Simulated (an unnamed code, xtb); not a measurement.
**Relative energy of two isomers of C4H4Cl2O**

Structure X is `C/C(Cl)=C/C(=O)Cl`, a singlet and structure Y is `C/C(=C/Cl)C(=O)Cl`, a singlet. Both are isolated molecules in the gas phase, relaxed with r2SCAN-D4/def2-SVP; each stands in its lowest conformer found.

Runs give these differences E(Y) − E(X): GFN2-xTB +4.1 kcal/mol; HF/STO-3G +3.3 kcal/mol (at GFN2-xTB geometries); r2SCAN-D4/def2-SVP//GFN2-xTB +4.4 kcal/mol.

Problem. Estimate E(Y) − E(X) at the level CCSD(T)/def2-SVP + ΔMP2/def2-TZVPP.

Solution. Calculated at CCSD(T)/def2-SVP + ΔMP2/def2-TZVPP: E(Y) − E(X) = +3.7 kcal/mol, so structure X lies lower.

How the difference moves with the method:

```tsv
level	geometry	E(Y) − E(X) (kcal/mol)	departure from the last row (kcal/mol)	job, with rough time for the two
GFN2-xTB	GFN2-xTB	+4.1	+0.3	optimisation
HF/STO-3G	GFN2-xTB	+3.3	−0.4	single point, 2.2 s
r2SCAN-D4/def2-SVP//GFN2-xTB	GFN2-xTB	+4.4	+0.7	single point, 5.3 s
r2SCAN-D4/def2-SVP	r2SCAN-D4/def2-SVP	+4.2	+0.5	optimisation, 44 s
HF/def2-SVP	r2SCAN-D4/def2-SVP	+5.5	+1.7	part of the CCSD(T) run
MP2/def2-SVP	r2SCAN-D4/def2-SVP	+3.6	−0.1	part of the CCSD(T) run
CCSD(T)/def2-SVP	r2SCAN-D4/def2-SVP	+3.5	−0.3	single point
CCSD(T)/def2-SVP + ΔMP2/def2-TZVPP	r2SCAN-D4/def2-SVP	+3.7		single point, 80 s
```

As drawn, both hold the same kinds of bond in the same numbers.

None of the levels shown reverses the order. The largest departure from CCSD(T)/def2-SVP + ΔMP2/def2-TZVPP is that of HF/def2-SVP, 1.7 kcal/mol. The last row adds to CCSD(T) the change of the MP2 difference between the two basis sets, here +0.3 kcal/mol.

With thermal terms from frequencies at re-optimised GFN2-xTB minima (ideal gas, soft modes damped towards free rotors, one conformer each, 298.15 K, 1 atm): on the last row, ΔE + ΔZPE = +3.9, ΔH = +3.8, ΔG = +4.3 kcal/mol.

The correlated steps freeze 15 core orbitals. Run with the unnamed code, xtb 6.7.1; the last row on 2 threads of Intel(R) Xeon(R) Processor @ 2.70GHz on a shared host.
